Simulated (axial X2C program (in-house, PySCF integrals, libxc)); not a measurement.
Spin–orbit effects down a group: molecules with F, PBE0

Computed with an in-house relativistic program for diatomic molecules, spin-free (one-electron X2C) or two-component (2c: spin–orbit coupling with atomic mean-field Coulomb and Gaunt terms, which also bring small scalar terms), in Dyall basis sets with cores contracted in-house; open shells are unrestricted.

Basis sets: Cr dyall-cv3z, F dyall-av3z, F dyall-v3z, Sg dyall-v3z, W dyall-cv3z.

```csv
molecule,spin-free state,Re (Å),ωe (cm⁻¹),De (eV),2c state,Re 2c (Å),ωe 2c (cm⁻¹),De 2c (eV)
CrF,"M_S = 5/2, Λ = 0",1.779,662.4,4.80,Ω = 5/2,1.780,661.7,4.80
WF,"M_S = 5/2, Λ = 0",1.885,645.4,n/a,Ω = 5/2,1.884,644.9,n/a
SgF,"M_S = 3/2, Λ = 1",1.884,685.9,5.16,Ω = 1/2,1.897,652.5,5.35
```

Question: Work out the shifts from the spin-free to the two-component result.

Answer: 

| molecule | 2c state | ΔRe (Å) | Δωe (cm⁻¹) | ΔDe (eV) |
| --- | --- | --- | --- | --- |
| CrF | Ω = 5/2 | 0.001 | -0.7 | 0.00 |
| WF | Ω = 5/2 | -0.001 | -0.5 | n/a |
| SgF | Ω = 1/2 | other state | other state | n/a |

Shifts of one unit in the last digit are rounding.

Each entry is the lowest single determinant of a limited PBE0 search at one distance. De goes to single-determinant-based atoms at the same level (for ions the charge split of lowest energy) and is withheld (n/a) where an atom does not fit its ground term or J level. Main or longest-lived isotopes. One determinant is a doubtful description, or other states lie close, for CrF, WF, SgF; these need not be ground states, and all values refer to the states named. With several unpaired electrons the Ω given is that of one determinant, not necessarily of the lowest component. Some light 2c atoms are not at their ground J level, so De misses part of their lowering (0.04 eV or less). The functionals have no current term, which raises determinants with orbital currents. The lowest determinant changes configuration between the Hamiltonians for SgF, so two states are compared there.

Run times: 6 timed runs behind this (inputs of 2 atoms) took 4.5 to 23 s of wall time each (median 7.3 s), on one thread of various Arm Neoverse processors. The hosts were shared with other jobs, which can slow a run.
